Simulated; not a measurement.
# Group exchange: HOI + C4H11N → H3NO + C4H9I

Species: HOI (hypoiodous acid) `OI`, singlet; C4H11N (tert-butylamine) `CC(C)(C)N`, singlet; H3NO (hydroxylamine) `NO`, singlet; C4H9I (tert-butyl iodide) `CC(C)(C)I`, singlet. The partners trade I for NH2: O–I and C–NH2 bonds give way to O–NH2 and C–I.

Shapes, held fixed at every level: PBE0-D4/def2-TZVP. Flexible molecules stand in one conformer, not always the lowest. Programs: an electronic-structure code. The zero-point and thermal change to 298 K, harmonic and unscaled (PBE0-D4/def2-TZVP), is +3.2 kJ/mol.

**What was measured.** Tabulated heats of formation (Active Thermochemical Tables, CRC Handbook of Chemistry and Physics): HOI -61.3 (ATcT); C4H11N -121.0 (CRC); H3NO -43.5 (ATcT); C4H9I -72.1 (CRC) kJ/mol, which give ΔH(298 K) = +66.7 kJ/mol.

```
                level                   kind  ΔH (kJ/mol)  computed − measured
     SPW92/def2-TZVPP                    LDA        +59.2                 -7.6
 r2SCAN-D4/def2-TZVPP               meta-GGA        +58.1                 -8.6
  BHLYP-D4/def2-TZVPP          global hybrid        +57.6                 -9.1
   PBE0-D4/def2-TZVPP          global hybrid        +53.8                -12.9
r2SCAN0-D4/def2-TZVPP          global hybrid        +55.6                -11.1
    B2PLYP/def2-TZVPP          double hybrid        +61.5                 -5.2
         MP2/def2-SVP    perturbation theory        +44.7                -22.0
   CCSD(T)/def2-TZVPP  coupled cluster or CI        +54.8                -12.0
```

Nearest: B2PLYP/def2-TZVPP (-5.2); farthest: MP2/def2-SVP (-22.0). 4 of 8 levels lie within 10 kJ/mol. The heats of C4H9I come from older tables and can be uncertain by 10 kJ/mol or more. For atoms past krypton def2 sets carry core potentials with scalar relativity. Correlated rows may include outer-core shells of I, which these sets cover unevenly.

Time and hardware: 36 timed runs behind this (inputs of 3 to 16 atoms) needed 0.35 s to 10 min of wall time each (median 3.4 s), on 2 to 4 threads of AMD EPYC 7R13 or Arm Neoverse V1 (where recorded), plus one NVIDIA H100 GPU for 9 of the runs. Some hosts and some GPUs were shared, so the times are rough. The program was a development build.
